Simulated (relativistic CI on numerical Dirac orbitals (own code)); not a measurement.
**Slater and spin-orbit integrals, Mt XL**

Computed by Dirac-Coulomb-Breit CI, orbitals from a KLI potential per configuration, QED by a radiative potential, unscaled Slater integrals (own radial code, finite nucleus).

Slater integrals F^k, G^k are unscaled and averaged over j, outside the closed core [Kr] 4d10 4f14; ζ comes from projecting the Hamiltonian with its Breit term on Σ l·s of the shell.

- 5s2 5p6 5d2: F^2(5d,5d) = 190750, F^4(5d,5d) = 132370, ζ(5d) = 112210 cm⁻¹; <r>(5d) = 0.5411, <r^2>(5d) = 0.3296 (bohr units).
- 5s2 5p6 5d 5f: ζ(5d) = 112400, F^2(5d,5f) = 183810, F^4(5d,5f) = 126270, G^1(5d,5f) = 225650, G^3(5d,5f) = 146360, G^5(5d,5f) = 107750, ζ(5f) = 20875 cm⁻¹; <r>(5d) = 0.5411, <r^2>(5d) = 0.3297, <r>(5f) = 0.5646, <r^2>(5f) = 0.3616 (bohr units).
- 5s2 5p5 5d3: ζ(5p) = 1.1322e+06, F^2(5d,5d) = 190820, F^4(5d,5d) = 132420, F^2(5p,5d) = 196070, G^1(5p,5d) = 240430, G^3(5p,5d) = 154140, ζ(5d) = 112570 cm⁻¹; <r>(5p) = 0.4999, <r^2>(5p) = 0.2807, <r>(5d) = 0.5408, <r^2>(5d) = 0.3293 (bohr units).

(1) Give the Racah parameters of the d shell in 5s2 5p6 5d2.

Averages of the first 10 configurations, taken without configuration mixing, which lowers the lowest level and can move excited configurations by several eV; other configurations of the list can lie among them:

| Configuration | Parity | States | Average energy above the lowest level (eV) |
| --- | --- | --- | --- |
| 5s2 5p6 5d2 | even | 45 | 46.0 |
| 5s2 5p6 5d 5f | odd | 140 | 266.9 |
| 5s2 5p5 5d3 | odd | 720 | 298.3 |
| 5s2 5p6 5d 5g | even | 180 | 466.0 |
| 5s2 5p6 5d 6s | even | 20 | 329.1 |
| 5s2 5p5 5d2 5f | even | 3780 | 517.4 |
| 5s 5p6 5d3 | even | 240 | 553.0 |
| 5s2 5p6 5f 6s | odd | 28 | 551.3 |
| 5s2 5p6 5d 6p | odd | 60 | 443.4 |
| 5s2 5p5 5d2 5g | odd | 4860 | 716.8 |

## Answers

(1) B = F²/49 − 5F⁴/441 = 2392 cm⁻¹ and C = 35F⁴/441 = 10506 cm⁻¹.

Run time: the calculation behind this needed 2.7 s (wall time) on one thread of Arm Neoverse N1. The host was shared, so the time is rough.
